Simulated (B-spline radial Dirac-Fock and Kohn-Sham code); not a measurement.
Magnetic form factor of the 4d shell of Bh⁶²⁺

System: Bh⁶²⁺ in the configuration [Kr] 4d9 (predicted ground configuration).

These are calculated numbers from a radial atomic solver; the model is Dirac-Fock orbitals of the configuration average with a finite nucleus. ⟨j_K⟩ is the integral of the 4d radial density with the spherical Bessel function j_K(4πsr), s = sin θ/λ.

| s (Å⁻¹) | ⟨j0⟩ | ⟨j2⟩ | ⟨j4⟩ |
| --- | --- | --- | --- |
| 0 | 1.0000 | 0.0000 | 0.0000 |
| 0.05 | 0.9986 | 0.0005 | 0.0000 |
| 0.1 | 0.9945 | 0.0022 | 0.0000 |
| 0.15 | 0.9877 | 0.0049 | 0.0000 |
| 0.2 | 0.9782 | 0.0087 | 0.0000 |
| 0.25 | 0.9662 | 0.0134 | 0.0001 |
| 0.3 | 0.9516 | 0.0192 | 0.0001 |
| 0.35 | 0.9347 | 0.0258 | 0.0002 |
| 0.4 | 0.9155 | 0.0333 | 0.0004 |
| 0.45 | 0.8941 | 0.0415 | 0.0007 |
| 0.5 | 0.8707 | 0.0504 | 0.0010 |
| 0.6 | 0.8186 | 0.0699 | 0.0020 |
| 0.7 | 0.7605 | 0.0909 | 0.0035 |
| 0.8 | 0.6979 | 0.1128 | 0.0057 |
| 0.9 | 0.6324 | 0.1347 | 0.0088 |
| 1 | 0.5654 | 0.1558 | 0.0127 |
| 1.1 | 0.4985 | 0.1754 | 0.0175 |
| 1.2 | 0.4328 | 0.1929 | 0.0232 |
| 1.4 | 0.3103 | 0.2197 | 0.0373 |
| 1.6 | 0.2052 | 0.2336 | 0.0540 |

Radial moments of the shell: ⟨r²⟩ = 0.07450, ⟨r⁴⟩ = 0.008122, ⟨r⁶⟩ = 0.001160 in powers of bohr.
